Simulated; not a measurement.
Values are calculated unless marked as measured or tabulated.
Species: Pa3+. Configuration: [Rn] 5f2. Level of theory: Dirac Kohn-Sham, PBE, spin-unpolarised, spherical densities, point nucleus; open shells fill j = l - 1/2 first (a radial shooting solver on a logarithmic mesh with Libxc functionals).

Spin-orbit splittings of the eigenvalues, e(l+1/2) - e(l-1/2), with zeta = 2 splitting/(2l+1) and mean radii in bohr:

shell  occ.  splitting (eV)  zeta (eV)  <r> j=l-1/2  <r> j=l+1/2
2p        6            3628       2418      0.04660      0.05670
3p        6           833.4      555.6       0.1406       0.1588
3d       10           170.0      67.98       0.1370       0.1424
4p        6           216.0      144.0       0.3242       0.3605
4d       10           39.82      15.93       0.3579       0.3688
4f       14           10.26      2.933       0.3597       0.3651
5p        6           50.23      33.49       0.7118       0.7910
5d       10           7.399      2.959       0.8917       0.9202
5f        2          0.7485     0.2139        1.479        1.514
6p        6           8.427      5.618        1.677        1.887

The calculation behind this took 0.28 s of wall time on one thread (processor not recorded).
